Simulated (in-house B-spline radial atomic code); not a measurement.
**The radon ion Rn⁺: [Xe] 4f14 5d10 6s2 6p5**

Level of theory: Dirac-Kohn-Sham B3LYP, spherical fractional occupations, exact exchange averaged over the configuration, Fermi nucleus of rms radius 5.6915 fm; calculated with a B-spline radial code for spherical atoms.

Effective charges: Z_r = [3n² - l(l+1)]/(2<r>) from the radius, Z_e = n√(-2ε) from the energy, and Slater's rules. Values are occupation-weighted means over j. An effective charge above Z reflects the relativistic contraction of the inner shells.

```tsv
shell	electrons	ε (eV)	<r> (bohr)	Z_r	Z_e	Slater
1s	2	-98510	0.01505	99.69	85.09	85.70
2s	2	-17965	0.06253	95.96	72.68	81.85
2p	6	-15453	0.05732	87.23	67.40	81.85
3s	2	-4427.8	0.1625	83.06	54.12	74.75
3p	6	-3703.1	0.1646	75.93	49.49	74.75
3d	10	-2913.4	0.1506	69.72	43.90	64.85
4s	2	-1070.8	0.3565	67.32	35.49	58.25
4p	6	-829.28	0.3796	60.59	31.23	58.25
4d	10	-537.27	0.3987	52.66	25.14	46.85
4f	14	-231.35	0.4075	44.18	16.49	35.45
5s	2	-215.88	0.7708	48.65	19.92	28.35
5p	6	-143.86	0.8682	42.04	16.26	28.35
5d	10	-57.681	1.077	32.04	10.30	14.85
6s	2	-32.25	1.847	29.24	9.24	8.60
6p	5	-17.233	2.343	22.62	6.75	8.60
```

The least bound orbital is 6p3/2 at -15.87 eV, and it is also the most diffuse (<r> = 2.439 bohr).

Spin-orbit splittings of the orbital energies (j = l + 1/2 above j = l - 1/2 when positive): 2p 2752 eV, 3p 623.8 eV, 3d 130.4 eV, 4p 157.3 eV, 4d 29.36 eV, 4f 7.083 eV, 5p 32.95 eV, 5d 4.488 eV, 6p 4.091 eV.

For the 1s electron the small component carries 10.9 % of the norm, the zero-frequency Breit interaction raises the level by 404.4 eV, self-energy by 268 eV, and vacuum polarisation lowers it by 60.77 eV.

The run behind this took 5.9 s of wall time on one thread (processor not recorded).
